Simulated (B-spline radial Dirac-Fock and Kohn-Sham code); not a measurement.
**Magnetic form factor of the 5f shell of Cf⁵⁺**

System: californium as Cf⁵⁺ in the configuration [Rn] 5f7.

Input file task.json (cfg lists n, l and occupation; rrms is the nuclear radius in fm):

```json
{"items": [{
  "Z": 98,
  "q": 5,
  "cfg": [[1, 0, 2], [2, 0, 2], [2, 1, 6], [3, 0, 2], [3, 1, 6], [3, 2, 10], [4, 0, 2], [4, 1, 6], [4, 2, 10], [4, 3, 14], [5, 0, 2], [5, 1, 6], [5, 2, 10], [5, 3, 7], [6, 0, 2], [6, 1, 6]],
  "A": 251,
  "rrms": 5.8435,
  "do": ["scatter"],
  "s": [0.0, 0.05, 0.1, 0.15, 0.2, 0.25, 0.3, 0.35, 0.4, 0.45, 0.5, 0.6, 0.7, 0.8, 0.9, 1.0, 1.1, 1.2, 1.4, 1.6, 1.8, 2.0, 2.5, 3.0, 3.5, 4.0, 5.0, 6.0],
  "pz": [0, 0.1, 0.2, 0.3, 0.4, 0.5, 0.6, 0.8, 1.0, 1.2, 1.4, 1.6, 1.8, 2.0, 2.5, 3.0, 4.0, 5.0, 7.0, 10.0, 15.0, 20.0, 30.0, 40.0, 60.0, 100.0],
  "hv_scatter": [1000, 5000, 10000, 17479.3, 20000, 30000, 50000, 1000000]
}]}
```

Launch: `python xray_run.py task.json out`

Model: relativistic Hartree-Fock (Dirac-Fock) wave functions, averaged over the configuration. Program: a radial B-spline solver. ⟨j_K⟩ is the integral of the 5f radial density with the spherical Bessel function j_K(4πsr), s = sin θ/λ.

Hund's rules give S = 7/2, L = 0, J = 7/2 for 5f7, so g = 2.000, and the dipole approximation is F = ⟨j0⟩ + C₂⟨j2⟩ with C₂ = (2 − g)/g = 0.000.

```tsv
s (Å⁻¹)	⟨j0⟩	⟨j2⟩	⟨j4⟩	⟨j6⟩	F (dipole)
0	1.0000	0.0000	0.0000	0.0000	1.0000
0.05	0.9770	0.0092	0.0000	0.0000	0.9770
0.1	0.9113	0.0348	0.0005	0.0000	0.9113
0.15	0.8118	0.0718	0.0025	0.0001	0.8118
0.2	0.6909	0.1136	0.0070	0.0003	0.6909
0.25	0.5617	0.1536	0.0148	0.0010	0.5617
0.3	0.4355	0.1866	0.0258	0.0024	0.4355
0.35	0.3207	0.2095	0.0393	0.0049	0.3207
0.4	0.2224	0.2212	0.0543	0.0087	0.2224
0.45	0.1427	0.2223	0.0693	0.0136	0.1427
0.5	0.0812	0.2145	0.0831	0.0197	0.0812
0.6	0.0062	0.1804	0.1041	0.0337	0.0062
0.7	-0.0222	0.1353	0.1136	0.0479	-0.0222
0.8	-0.0235	0.0912	0.1121	0.0597	-0.0235
0.9	-0.0124	0.0546	0.1023	0.0676	-0.0124
1	0.0018	0.0275	0.0876	0.0711	0.0018
1.1	0.0144	0.0098	0.0709	0.0706	0.0144
1.2	0.0233	-0.0002	0.0544	0.0669	0.0233
1.4	0.0297	-0.0049	0.0269	0.0536	0.0297
1.6	0.0257	0.0002	0.0094	0.0376	0.0257
```

Radial moments of the shell: ⟨r²⟩ = 1.264, ⟨r⁴⟩ = 2.818, ⟨r⁶⟩ = 10.31 in powers of bohr.

Values without a named source are computed, but for edge energies of neutral atoms, which are taken from tables.
